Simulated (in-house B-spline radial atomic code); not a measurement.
# Ionising Am⁴³⁺ with different functionals

Computed with a B-spline radial code for spherical atoms: scalar-relativistic (spin-free X2C) Hamiltonian, Fermi nucleus of rms radius 5.9048 fm, spin-polarised at highest spin, spherical fractional occupations for the functionals, the average over the highest-spin determinants for Hartree-Fock. The ionisation energy is the difference of two self-consistent energies, [Kr] 4d10 4f6 → [Kr] 4d10 4f5, without Breit or QED terms; ε is the level of the shell that loses the electron (its least bound occupied spin orbital). There is no spin-orbit coupling in this Hamiltonian.

Hybrids are left out here: with spherical fractional occupations of an open shell their exact exchange keeps a self-interaction that integer-occupation calculations don't have.

```json
{"method": "Hartree-Fock", "rung": "Hartree-Fock", "ΔSCF (eV)": "2099.5", "-ε(4f) (eV)": "2102.4"}
{"method": "PBEsol", "rung": "GGA", "ΔSCF (eV)": "2097.4", "-ε(4f) (eV)": "2059.8"}
{"method": "r2SCAN", "rung": "meta-GGA", "ΔSCF (eV)": "2099.4", "-ε(4f) (eV)": "2062.1"}
{"method": "revTPSS", "rung": "meta-GGA", "ΔSCF (eV)": "2097.2", "-ε(4f) (eV)": "2059.7"}
```

Question: How do they compare with the NIST value?

Answer: NIST lists 2070 eV ± 100 (tabulated theory, ground level to ground level). Errors run from +27.2 to +29.5 eV; all lie within about twice that uncertainty, so the table can't rank the methods. Hartree-Fock also lacks correlation.

Cost: 4 timed runs behind this needed 0.2 to 0.34 s of wall time each, on one thread (processor not recorded).
